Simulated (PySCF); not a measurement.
C₄H₁₀N, charge -1, singlet, geometry from GFN2-xTB (a state made from the parent by changing its charge). Base run: MP2/3-21G in PySCF.

The PySCF input:
```python
from pyscf import gto, scf, mp

mol = gto.Mole()
mol.atom = '''
    C     0.15440804    1.18134810   -0.96239421
    C     0.06778633    0.03155092    0.15198569
    C     0.56023097   -1.27711939   -0.63303642
    C    -1.43442923   -0.17806727    0.43828225
    N     0.71118369    0.29712686    1.34158682
    H    -0.42593634    0.94049952   -1.85776302
    H    -0.21990730    2.11265907   -0.53884290
    H     1.19501760    1.33253437   -1.25114456
    H     0.48167996   -2.13754304    0.03055132
    H    -0.02804130   -1.46994095   -1.53483936
    H     1.60655609   -1.16055783   -0.91714815
    H    -1.55664959   -1.00502235    1.13476618
    H    -1.84095740    0.71730888    0.90402763
    H    -1.99577242   -0.39299557   -0.47436745
    H     1.71774819    0.43689573    1.14462862
'''
mol.basis = '3-21g'
mol.charge = -1
mol.verbose = 5
mol.build()

mf = scf.RHF(mol)
mf.kernel()

pt = mp.MP2(mf)
pt.kernel()
print('E(MP2) = %.10f' % pt.e_tot)
```

The base run was repeated with changes; each row names its change, and settings that it needs were set with it.

| change | ΔE vs base (mEh) | MP2 correlation (Eh) | basis functions | core-seconds (rough) |
|---|---|---|---|---|
| base | 0.000 | -0.48965 | 65 | 1 |
| density fitting = JK and correlation | 0.372 | -0.48941 | 65 | 1.0 |
| method = cisd | 28.064 | - | 65 | 7 |
| frozen = 6 | 44.823 | -0.44482 | 65 | 1 |
| method = ccsd(t) | -68.368 | -0.48965 | 65 | 20 |
| frozen = 4 | 7.118 | -0.48253 | 65 | 1 |
| method = ccsd | … | -0.48965 | 65 | 10 |
| frozen = 5 | … | … | 65 | 1 |
| cart = on | 0.000 | -0.48965 | 65 | 1 |

Q: Some entries are withheld; supply them.

A: 
- method = ccsd, ΔE vs base (mEh): -53.278
- frozen = 5, ΔE vs base (mEh): 8.500
- frozen = 5, MP2 correlation (Eh): -0.48115
